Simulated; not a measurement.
Values are calculated unless marked as measured or tabulated.
Zr3+, 37 electrons, occupied as [Kr] 4d1.

Code: a radial shooting solver on a logarithmic mesh with Libxc functionals. Model: scalar-relativistic Kohn-Sham, PW91, spin-polarised, spherical densities, finite nucleus; open shells are filled with parallel spins first (spin-orbit coupling, left out, can overturn this in heavy ions); Fermi nuclear charge, rms radius 4.2694 fm.

Energy parts (hartree):
part                       energy
total                 -3597.57932
kinetic                3699.04966
electron-nucleus      -8624.28510
Hartree                1441.50215
exchange-correlation   -113.84603

Orbitals (lengths in bohr, moments of r in powers of bohr; r(90%) holds 90 % of the orbital's charge):
\begin{tabular}{lrrrrrr}
orbital & occ. & eigenvalue (hartree) & <r> & r(90%) & <r^4> & <r^2> \\ \hline
1s down & 1 & -656.1681 & 0.03707 & 0.0664 & 8.871e-06 & 0.001853 \\
1s up & 1 & -656.1678 & 0.03707 & 0.0664 & 8.871e-06 & 0.001853 \\
2s up & 1 & -91.80806 & 0.1626 & 0.251 & 0.001674 & 0.03117 \\
2s down & 1 & -91.80435 & 0.1626 & 0.251 & 0.001674 & 0.03117 \\
2p up & 3 & -81.99222 & 0.1417 & 0.231 & 0.001201 & 0.02454 \\
2p down & 3 & -81.98950 & 0.1417 & 0.231 & 0.001201 & 0.02454 \\
3s up & 1 & -15.89700 & 0.4585 & 0.679 & 0.09050 & 0.2410 \\
3s down & 1 & -15.89492 & 0.4585 & 0.679 & 0.09048 & 0.2410 \\
3p up & 3 & -12.69895 & 0.4621 & 0.700 & 0.1019 & 0.2488 \\
3p down & 3 & -12.69666 & 0.4620 & 0.700 & 0.1018 & 0.2488 \\
3d up & 5 & -7.44797 & 0.4523 & 0.728 & 0.1214 & 0.2475 \\
3d down & 5 & -7.44445 & 0.4523 & 0.727 & 0.1212 & 0.2474 \\
4s up & 1 & -3.01148 & 1.203 & 1.75 & 4.040 & 1.638 \\
4s down & 1 & -2.98686 & 1.200 & 1.75 & 4.000 & 1.629 \\
4p up & 3 & -2.19052 & 1.342 & 1.98 & 6.597 & 2.056 \\
4p down & 3 & -2.16217 & 1.338 & 1.98 & 6.554 & 2.046 \\
4d up & 1 & -1.05359 & 1.834 & 2.83 & 26.77 & 3.937 \\
4d down & 0 & -1.02207 & 1.836 & 2.84 & 26.73 & 3.946 \\
5s up & 0 & -0.90719 & 2.927 & 4.18 & 130.0 & 9.569 \\
5s down & 0 & -0.88155 & 2.884 & 4.08 & 121.5 & 9.269 \\
5p up & 0 & -0.71265 & 3.375 & 4.79 & 228.0 & 12.71 \\
\end{tabular}

The highest occupied level is 4d up at -28.670 eV. The electron density at the nucleus is 7.61e+04 e/bohr^3 (large components only). The spin density at the nucleus is -0.9692 e/bohr^3 (1s -0.0016, 2s -0.1693, 3s 0.1033, 4s -0.9016). The density falls to 0.001 e/bohr^3 at r = 3.24 bohr. Spin moment in Bohr magnetons: 1.

The run behind this took 0.25 s on one thread (processor not recorded).
